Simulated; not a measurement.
# MP2, SCS-MP2 and SOS-MP2 from spin components

System: trans-dichloroethylene (C2H2Cl2), singlet, geometry from GFN2-xTB. Level: MP2/cc-pVDZ. Sums are taken with unrounded values, so a last digit can differ.

The input:
Input:
```yaml
crystal:
  periodic: [false, false, false]
  atoms:
    - {symbol: Cl, position_ang: [2.10612251, 0.34304645, 0.03192064]}
    - {symbol: C, position_ang: [0.54917716, -0.36945412, -0.00152813]}
    - {symbol: C, position_ang: [-0.54917716, 0.36945412, 0.00152813]}
    - {symbol: Cl, position_ang: [-2.10612251, -0.34304645, -0.03192064]}
    - {symbol: H, position_ang: [0.54621071, -1.44774732, -0.02471098]}
    - {symbol: H, position_ang: [-0.54621071, 1.44774732, 0.02471098]}
basis:
  gaussian:
    orbitals: cc-pVDZ
magnetization: {spin_polarized: false}
correlation: {method: mp2}
```

It gave an SCF energy of -995.879203 Eh, a same-spin correlation energy of -0.140675 Eh and an opposite-spin one of -0.394418 Eh.

### Question
Work out the MP2, SCS-MP2 (6/5 and 1/3) and SOS-MP2 (1.3 and 0) correlation and total energies.

### Answer
MP2: -0.394418 + (-0.140675) = -0.535093 Eh, total -996.414296 Eh, as the program printed. SCS-MP2: 1.2 × (-0.394418) + (-0.140675)/3 = -0.520193 Eh, total -996.399397 Eh. SOS-MP2: 1.3 × (-0.394418) = -0.512743 Eh, total -996.391947 Eh. Opposite spins carry 74 % of the MP2 correlation; same-spin pairs are already kept apart by exchange.
